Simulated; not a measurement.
The input:
Input:
```yaml
crystal:
  periodic: [false, false, false]
  atoms:
    - {symbol: B, position_ang: [-0.00000000, -0.00000000, -1.22002676]}
    - {symbol: Cl, position_ang: [0.00000000, 0.00000000, 0.35883140]}
basis:
  gaussian:
    orbitals: aug-cc-pVDZ
magnetization: {spin_polarized: false}
correlation: {method: mp2}
```

Question: What number of basis functions does the program with MP2/aug-cc-pVDZ give?

Answer: 50

Question: What MP2 correlation energy does MP2/aug-cc-pVDZ give?

Answer: -0.2072 Eh

Question: What total energy does MP2/aug-cc-pVDZ give?

Answer: -484.3333 Eh
